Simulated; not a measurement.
The nobelium ion No55+, 47 electrons, occupied as [Kr] 4d10 5s1 (not the ground configuration).

All-electron calculation, scalar-relativistic Kohn-Sham, r2SCAN, spin-polarised, spherical densities, finite nucleus; open shells are filled with parallel spins first (spin-orbit coupling, left out, can overturn this in heavy ions); meta-GGA in the generalised Kohn-Sham scheme; Fermi nuclear charge, rms radius 5.9 fm (estimated from 0.836 A^(1/3) + 0.57 fm). Program: a radial shooting solver on a logarithmic mesh with Libxc functionals.

Energy parts (eV):
| part | energy |
|---|---|
| total | -934450.36 |
| kinetic | 1168806.40 |
| electron-nucleus | -2280704.43 |
| Hartree | 189679.86 |
| exchange-correlation | -12232.20 |

Orbitals (lengths in bohr, moments of r in powers of bohr; <r^-3> diverges for s and p1/2):
orbital  occ.  eigenvalue (eV)  <1/r>  <r^-3>
1s up       1        -152963.0  149.8       -
1s down     1        -152962.2  149.8       -
2s up       1        -32154.91  35.41       -
2s down     1        -32154.44  35.41       -
2p up       3        -26178.24  27.63   74750
2p down     3        -26177.78  27.63   74750
3s up       1        -10473.20  13.00       -
3s down     1        -10472.56  13.00       -
3p up       3        -8836.657  10.87   19330
3p down     3        -8835.977  10.87   19330
3d up       5        -7658.397  9.919    1922
3d down     5        -7657.704  9.919    1922
4s up       1        -4622.597  6.051       -
4s down     1        -4621.026  6.050       -
4p up       3        -4042.666  5.262    6317
4p down     3        -4041.054  5.263    6318
4d up       5        -3574.659  4.837   619.1
4d down     5        -3572.763  4.840   619.8
5s up       1        -2552.489  3.362       -
5s down     0        -2540.370  3.376       -
5p up       0        -2300.252  3.012    2653
5p down     0        -2287.846  3.011    2655
6s up       0        -1605.911  2.216       -
6s down     0        -1620.827  2.137       -

The highest occupied level is 5s up at -2552.5 eV. The electron density at the nucleus is 1.637e+07 e/bohr^3 (large components only). The spin density at the nucleus is 34785 e/bohr^3 (1s 140, 2s 51, 3s 24, 4s 44, 5s 34526). Summed over all electrons, <r^2> = 2.094 bohr^2, which gives a Langevin (diamagnetic) susceptibility term of -1.66 x 10^-6 cm^3/mol.

The calculation behind this took 0.17 s of wall time on one thread (processor not recorded).
